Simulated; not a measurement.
Problem. The mean radii <r> (bohr) of the occupied orbitals of an atom or ion are listed with their occupations. Method: scalar-relativistic Kohn-Sham, PBEsol, spin-polarised, spherical densities, finite nucleus; Fermi nuclear charge, rms radius of each element as measured or else 0.836 A^(1/3) + 0.57 fm; computed with a radial shooting solver on a logarithmic mesh with Libxc functionals.

| orbital | occ. | <r> |
|---|---|---|
| 1s | 2 | 0.01281 |
| 2s | 2 | 0.05373 |
| 2p | 6 | 0.05065 |
| 3s | 2 | 0.1379 |
| 3p | 6 | 0.1426 |
| 3d | 10 | 0.1297 |
| 4s | 2 | 0.2820 |
| 4p | 6 | 0.2989 |
| 4d | 10 | 0.2991 |

Name the element and its charge. Open shells, if any, are filled with parallel spins first.

Solution. Z = 96, curium, charge +50: Cm50+ in [Kr] 4d10. The 1s radius gives Z: for a bare nucleus <r> = (2 gamma + 1)/(2Z) with gamma = sqrt(1 - (Z/c)^2), 0.01264 bohr for Z = 96, and screening makes it slightly larger (0.01281 here). The occupations add up to 46, and the charge is Z minus that.

The calculation behind this took 0.22 s of wall time on one thread (processor not recorded).
